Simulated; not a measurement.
`OCC[SiH3]`, charge 0, multiplicity 1.

Problem. Give a relaxed structure at PBE0-D4/def2-TZVP. (Estimate.)

Solution. The program gave:
Z-matrix (Å, degrees):
```
C
C 1 1.510
O 1 1.415 2 108.4
H 1 1.099 2 109.9 3 -121.0
H 1 1.099 2 109.9 3 121.0
Si 2 1.877 1 114.1 3 -179.8
H 2 1.095 1 109.4 3 58.4
H 2 1.095 1 109.3 3 -58.0
H 3 0.960 1 108.6 2 -179.9
H 6 1.489 2 110.8 1 60.2
H 6 1.489 2 110.8 1 -59.7
H 6 1.487 2 110.0 1 -179.7
```
Point group Cs.
This is one stationary point; other conformers may exist.

Wall-clock times of runs on this molecule (12 atoms): PBE0-D4/def2-TZVP relaxation, 12 s; PBE0-D4/def2-TZVP vibrational analysis, 92 s. They ran on 4 threads of Arm Neoverse V2. The hosts were shared, and the program was a development build.
